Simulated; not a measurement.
Results of a calculation; reference values are marked as such.
Cm66+, configuration [Ar] 3d10 4s2.

Code: a radial shooting solver on a logarithmic mesh with Libxc functionals. Model: non-relativistic Kohn-Sham, TPSS, spin-polarised, spherical densities, point nucleus; meta-GGA in the generalised Kohn-Sham scheme; relativity is left out, which matters for an element this heavy.

Energy parts (hartree):
| part | energy |
|---|---|
| total | -24548.4045 |
| kinetic | 24546.7020 |
| electron-nucleus | -52535.5978 |
| Hartree | 3741.6907 |
| exchange-correlation | -301.1995 |

Orbitals (lengths in bohr, moments of r in powers of bohr; <r^-3> diverges for s and p1/2; r(90%) holds 90 % of the orbital's charge):
orbital  occ.  eigenvalue (hartree)  <r^-3>  <1/r>  r(90%)
1s          2             -4189.454       -  95.46  0.0280
2s          2             -857.0639       -  22.74   0.100
2p          6             -835.7295   32290  22.77  0.0890
3s          2             -322.4922       -  9.227   0.230
3p          6             -312.4769    7781  9.181   0.222
3d         10             -294.3767    1422  9.102   0.198
4s          2             -166.6583       -  4.833   0.424

The highest occupied level is 4s at -4535.0 eV. For comparison, the ionisation energy in NIST's Atomic Spectra Database is 5110 eV (theoretical). In exact Kohn-Sham theory the highest level is minus the ionisation energy, but local and semilocal functionals leave it too shallow, through self-interaction and a potential that decays too fast; potentials with the right tail come closer. Summed over all electrons, <r^2> = 0.6460 bohr^2, which gives a Langevin (diamagnetic) susceptibility term of -0.512 x 10^-6 cm^3/mol. The electron density at the nucleus is 6.414e+05 e/bohr^3.

Cost: the calculation behind this took 0.09 s of wall time on one thread (processor not recorded).
